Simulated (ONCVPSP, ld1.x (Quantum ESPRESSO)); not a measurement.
Pseudopotentials across the periodic table

Generated with ld1.x 7.5 (TM, RRKJ, ultrasoft, PAW), atompaw 4.2 or ONCVPSP 4.0.1. The cutoff is in Ry: for ld1.x and atompaw files where the sum of valence levels is converged to 10 mRy in a Bessel basis, for ONCV files where the hardest occupied wave has 1 mHa per electron of residual kinetic energy. The error is the largest all-electron minus pseudo excitation energy over each file’s own four to seven test configurations (ionisations up to +4, promotions, holes and added fractions of an electron), all of which were solved. The labels leave out finer settings (local radius, basis sizes, second energies), which also bear on the numbers. Spin-polarised tests are not counted. The rows are a selection from randomly drawn settings: files with unsolved tests, undetermined cutoffs or missed reference levels are left out.

A true bound ghost makes a file unfit for plane-wave use even where its test errors are small: the radial tests pick states by their node count and pass the ghost by.

```csv
element,potential,cutoff (Ry),largest error (meV),bound ghosts
S,"TM semilocal, BLYP, scalar-relativistic, rc 1.10/1.60/1.60 (spd), local p, core correction yes, reference 3s2 3p4",60,+242,none
Co,"ONCV, LDA (Perdew-Wang 92), scalar-relativistic, rc 1.10/1.05/1.70 (spd), local smoothed, core correction no, reference 3s2 3p6 3d7.5 4s1.5, qcut 9.8/13/10.2, projectors 2/2/2",76,+13,none
Ni,"ONCV, PBEsol, scalar-relativistic, rc 1.10/1.25/1.25 (spd), local smoothed, core correction yes, reference 3s2 3p6 3d8 4s2, qcut 10.9/13.5/14, projectors 2/1/2",149,+32,none
Zn,"ONCV, PBEsol, scalar-relativistic, rc 1.95/0.80/1.10 (spd), local smoothed, core correction yes, reference 3p6 3d10 4s2, qcut 3.1/15/13.1, projectors 2/2/1",148,-34,s
Ag,"ONCV, PBEsol, scalar-relativistic, rc 2.70/1.40/1.30 (spd), local smoothed, core correction yes, reference 4p6 4d10 5s1, qcut 3/10/7.3, projectors 2/2/2",84,+19,s
Sb,"ONCV, PBE, scalar-relativistic, rc 1.60/1.90 (sp), local smoothed, core correction yes, reference 5s2 5p1, qcut 3.3/4.9, projectors 2/2",77,+28,p
Rn,"TM, PBE, fully relativistic, rc 1.40/1.80/2.00 (spd), local d, core correction yes, reference 6s2 6p4.5",70,-172,"s, p3/2, p1/2"
```

Fill in the row for Au: ONCV, PBE, scalar-relativistic, rc 2.20/2.35/2.30 (spd), local smoothed, core correction yes, reference 5d9.5, qcut 2.6/4.1/6.2, projectors 2/2/2.

cutoff 30 Ry, largest error +154 meV, bound ghosts: none.

Fill in the row for Os: ONCV, PBE, fully relativistic, rc 1.40/1.50/2.05 (spd), local smoothed, core correction yes, reference 5s2 5p6 5d6 6s1.5 6p0.5, qcut 8.3/10.4/7.9, projectors 2/2/2.

cutoff 66 Ry, largest error +1.3 meV, bound ghosts: none.

Timing: 9 timed runs behind this took 2.2 to 9.7 s of wall time each (median 4.9 s), on one thread (processor not recorded).
